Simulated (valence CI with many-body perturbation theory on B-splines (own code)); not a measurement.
The numbers below are computed, except where a source is named.
At³⁵⁺: magnetic and hyperfine properties of the levels

Level of theory: relativistic CI+MBPT: four valence electrons over a frozen Dirac-Fock core [Kr] 4d10, a basis of 8 s, 8 p, 9 d, 9 f, 6 g, 3 h, 2 i functions for each j, with the one-electron correlation potential Σ1 (screened to all orders), the two-electron term Σ2, the three-electron term Σ3, Breit, model QED; selected single and double excitations, second order for the rest (own B-spline code, finite nucleus).

The last digits are not significant, and no measured levels were compared; by estimate large intervals hold to a few tenths of a per cent, small ones and those within an open d or f shell to about a per cent. Core correlation moves these levels by up to 6200 cm⁻¹, and in measured spectra 5 to 20 % of such shifts remained as error; rates that hang on mixing are uncertain with them. Only levels of the ground parity were solved; by the run's estimate the other parity begins above the list, which can be wrong where configurations are misplaced.

A/g_I is the dipole constant over the nuclear g factor μ/I (μ in nuclear magnetons, uniformly magnetised nucleus), B/Q the quadrupole constant per barn. Both hold the static response of the core; the bare values leave it out. Large factors of s and p1/2 electrons are usually good to 5 to 10 %; those of open d and f shells near neutrality can be off by tens of per cent, and small factors of p3/2, d and f electrons come from cancelling terms and can be off by a factor of two or in sign, in half-filled shells by more. B is blank for J = 1/2, where it vanishes, and for nearly pure S terms. Energies count from the lowest level. Levels with J = 0 are left out.

Levels are named by their leading jj configuration (3d3/2^4 stands for four electrons in 3d with j = 3/2), which in mixed levels can hold well under half, so a name can repeat and another be missing. Letters in brackets count levels of one name in rising energy.

| Level | E (cm⁻¹) | g | A/g_I (MHz) | A/g_I bare | B/Q (MHz/b) | B/Q bare |
| --- | --- | --- | --- | --- | --- | --- |
| (4f5/2^4) J=4 | 0.0 | 0.703 | 8930 | 8420 | -5220 | -4750 |
| (4f5/2^4) J=2 | 41806 | 0.880 | 8080 | 8060 | 5580 | 5100 |
| (4f5/2^3 4f7/2) J=5 [a] | 47071 | 0.923 | 6640 | 6600 | -3980 | -3650 |
| (4f5/2^3 4f7/2) J=6 [a] | 73839 | 1.008 | 6010 | 6180 | -1690 | -1590 |
| (4f5/2^3 4f7/2) J=4 [a] | 76099 | 0.984 | 6710 | 6880 | -6380 | -5790 |
| (4f5/2^3 4f7/2) J=1 [a] | 79978 | 0.191 | 16300 | 14900 | 1320 | 1190 |
| (4f5/2^3 4f7/2) J=7 | 85917 | 1.031 | 5960 | 6210 | 2230 | 1940 |
| (4f5/2^3 4f7/2) J=3 [a] | 90668 | 1.031 | 6040 | 6300 | -3640 | -3320 |
| (4f5/2^3 4f7/2) J=2 [a] | 93474 | 0.716 | 9290 | 8860 | -3360 | -3020 |
| (4f5/2^3 4f7/2) J=8 | 93685 | 1.043 | 5920 | 6200 | 6530 | 5800 |
| (4f5/2^3 4f7/2) J=3 [b] | 97634 | 1.009 | 5800 | 5950 | 5140 | 4680 |
| (4f5/2^3 4f7/2) J=2 [b] | 101670 | 1.458 | 1350 | 2480 | -1610 | -1550 |
| (4f5/2^3 4f7/2) J=5 [b] | 115660 | 1.119 | 4890 | 5310 | -878 | -922 |
| (4f5/2^2 4f7/2^2) J=6 [a] | 122580 | 0.946 | 6160 | 6150 | -501 | -441 |
| (4f5/2^2 4f7/2^2) J=4 [a] | 130510 | 1.210 | 3790 | 4380 | 8630 | 7800 |
| (4f5/2^2 4f7/2^2) J=7 [a] | 133420 | 1.031 | 5480 | 5670 | 1580 | 1390 |
| (4f5/2^2 4f7/2^2) J=8 [a] | 142560 | 1.070 | 5240 | 5540 | 4650 | 4120 |
| (4f5/2^2 4f7/2^2) J=4 [b] | 150650 | 1.010 | 6040 | 6230 | -4350 | -3930 |
| (4f5/2^2 4f7/2^2) J=2 [a] | 154350 | 1.111 | 4750 | 5120 | 3380 | 3080 |
| (4f5/2^3 4f7/2) J=1 [b] | 155010 | 1.481 | -944 | 14.8 | 2800 | 2530 |
| (4f5/2^2 4f7/2^2) J=3 [a] | 156340 | 0.926 | 6570 | 6530 | -4470 | -4060 |
| (4f5/2^3 4f7/2) J=4 [b] | 157180 | 1.132 | 4620 | 5050 | -2580 | -2420 |
| (4f5/2^2 4f7/2^2) J=5 [a] | 158360 | 1.142 | 4480 | 4930 | 4390 | 3950 |
| (4f5/2^2 4f7/2^2) J=5 [b] | 160950 | 1.112 | 4440 | 4780 | 4580 | 4090 |
| (4f5/2^2 4f7/2^2) J=2 [b] | 161090 | 1.181 | 2650 | 3020 | -8.00 | -63.0 |
| (4f5/2^2 4f7/2^2) J=1 | 163900 | 1.038 | 6000 | 6280 | -744 | -696 |
| (4f5/2^3 4f7/2) J=6 [b] | 166970 | 1.161 | 4660 | 5190 | 3740 | 3280 |
| (4f5/2^2 4f7/2^2) J=3 [b] | 168550 | 1.247 | 2960 | 3580 | 629 | 542 |
| (4f5/2^2 4f7/2^2) J=9 | 171090 | 1.038 | 5550 | 5780 | 13200 | 11900 |
| (4f5/2^2 4f7/2^2) J=8 [b] | 171420 | 1.008 | 5850 | 6000 | 6910 | 6290 |
| (4f5/2^2 4f7/2^2) J=5 [c] | 176180 | 1.083 | 5470 | 5840 | -2000 | -1820 |
| (4f5/2^2 4f7/2^2) J=4 [c] | 176440 | 1.162 | 3570 | 3980 | 2090 | 1820 |
| (4f5/2^2 4f7/2^2) J=2 [c] | 179440 | 0.866 | 8460 | 8440 | 1240 | 1170 |
| (4f5/2^2 4f7/2^2) J=6 [b] | 181940 | 1.050 | 5430 | 5680 | 647 | 561 |
| (4f5/2^2 4f7/2^2) J=2 [d] | 183790 | 1.221 | 3340 | 3920 | 1460 | 1330 |
| (4f5/2^2 4f7/2^2) J=7 [b] | 190630 | 1.064 | 5490 | 5790 | 3420 | 3080 |
| (4f5/2^2 4f7/2^2) J=6 [c] | 197890 | 1.077 | 5400 | 5730 | -2100 | -1940 |
| (4f5/2^2 4f7/2^2) J=3 [c] | 198360 | 1.174 | 4090 | 4600 | 3960 | 3560 |

The run behind this took 8.2 min on one thread of AMD EPYC 7571. The host was shared, so the time is rough.
